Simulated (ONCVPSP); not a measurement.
# Configuration tests for Ac (Z = 89) (ONCV)

- Element: Ac (Z = 89)
- Generator: ONCVPSP 4.0.1
- Type: optimised norm-conserving Vanderbilt (ONCV)
- Functional: LDA (Perdew-Wang 92)
- Relativity: fully relativistic
- Frozen core: [Xe] 4f14
- Valence charge: 21
- Reference configuration: 5d10 6s2 6p6 6d1 7s0.5 (charge +1.5)
- Partial waves: 6s+7s: rc 2.55 bohr, ncon 5, nbas 8, qcut 5.1 1/bohr, 2 projectors; 6p: rc 2.80 bohr, ncon 3, nbas 6, qcut 6.2 1/bohr, 2 projectors, debl 1.2 Ha; 5d+6d: rc 1.55 bohr, ncon 5, nbas 9, qcut 10 1/bohr, 2 projectors; f scattering state at 0.32 Ha: rc 2.60 bohr, ncon 3, nbas 7, qcut 4.1 1/bohr, 1 projector
- Local potential: polynomial inside 1.00 bohr (lpopt 5, dvloc0 3 Ha)
- Core correction: none

Open shells are filled in proportion to 2j + 1.

In the f channel the program set the typed energies aside and used -0.319 Ha (j = l + 1/2; the other j can differ).

Energies are relative to the spin-unpolarised reference configuration 5d10 6s2 6p6 6d1 7s0.5; without spin polarisation the order of configurations can differ from experiment.

(1) Give the all-electron excitation energy and the error of the potential for: 5d10 6s2 6p6 6d1 7s2; 5d10 6s2 6p6 6d1 7s1; 5d10 6s2 6p6 6d1 7s0; 5d9 6s2 6p6 6d1 7s2.

Levels in the configuration 5d10 6s2 6p6 6d1 7s1:

```csv
level,all-electron (eV),pseudo (eV)
5d j=5/2,-83.088,-83.086
5d j=3/2,-89.293,-89.290
6s j=1/2,-46.414,-46.413
6p j=3/2,-24.260,-24.261
6p j=1/2,-31.091,-31.090
6d j=5/2,-7.442,-7.442
6d j=3/2,-7.903,-7.903
7s j=1/2,-8.912,-8.911
```

Note: ghosts flagged at negative energy: s at -394.1 eV, p3/2 at -158.2 eV, f7/2 at -32.8 eV, p1/2 at -105.6 eV, f5/2 at -28.6 eV; GHOST(+) flagged for s at 126.5 eV. A true bound ghost makes a file unfit for plane-wave use.

Results:

(1)

```
valence configuration  charge  ΔE all-electron (eV)  error AE − PS (meV)
 5d10 6s2 6p6 6d1 7s2       0               -11.549                 -0.3
 5d10 6s2 6p6 6d1 7s1      +1                -5.100                 -0.1
 5d10 6s2 6p6 6d1 7s0      +2                 6.408                  0.0
  5d9 6s2 6p6 6d1 7s2      +1                75.656                  -23
```

The ONCVPSP run behind this needed 9.8 s of wall time on one thread (processor not recorded).
